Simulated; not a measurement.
Species: B₂, charge 0, triplet. B2 (SMILES [B][B], triplet).
B3LYP-D3(BJ)/def2-TZVP minimum from the program:
```xyz
2

B      0.0000     0.0000    -0.7840
B      0.0000     0.0000     0.7840
```
Charge 0, spin multiplicity 3.

Property: atomisation energy (electronic, to ground-state atoms), in kJ/mol. UHF or UKS for unpaired electrons; spin-orbit terms are left out. Correlated methods leave the cores frozen. No relativity. CBS(X,Y): correlation extrapolated as X^-3, Hartree-Fock from the larger set (Q,5: extrapolated as (X+1)exp(-9√X)). A bracket is a step between two methods taken in the basis named. Double hybrids freeze cores in their MP2 part. Full CI freezes restricted core orbitals, also for open shells; the composite that ends in it estimates full CI at the basis-set limit. The UHF reference of B2 ([B][B], triplet) is spin-contaminated (<S^2> up to 0.91 over the pure value in the sets run).

CCSD(T)/CBS(cc-pVQZ,cc-pV5Z) + [CCSDT(Q) - CCSD(T)]/cc-pV5Z + [FCI - CCSDT(Q)]/cc-pVDZ gives 278.1 kJ/mol.

### Question
How far off this value is PBE/def2-TZVPD, in which direction, and which of these levels come nearer: PBE0/def2-TZVPD, wB97M-V/def2-TZVPD, B2PLYP/def2-TZVPD, CCSD(T)/CBS(cc-pVQZ,cc-pV5Z)?

### Answer
PBE gives 332.7 kJ/mol, 54.6 kJ/mol above it. Differences of the others: PBE0/def2-TZVPD 33.2; wB97M-V/def2-TZVPD -24.1; B2PLYP/def2-TZVPD -20.1; CCSD(T)/CBS(cc-pVQZ,cc-pV5Z) -20.2 kJ/mol. Nearer than PBE: PBE0/def2-TZVPD, wB97M-V/def2-TZVPD, B2PLYP/def2-TZVPD, CCSD(T)/CBS(cc-pVQZ,cc-pV5Z).
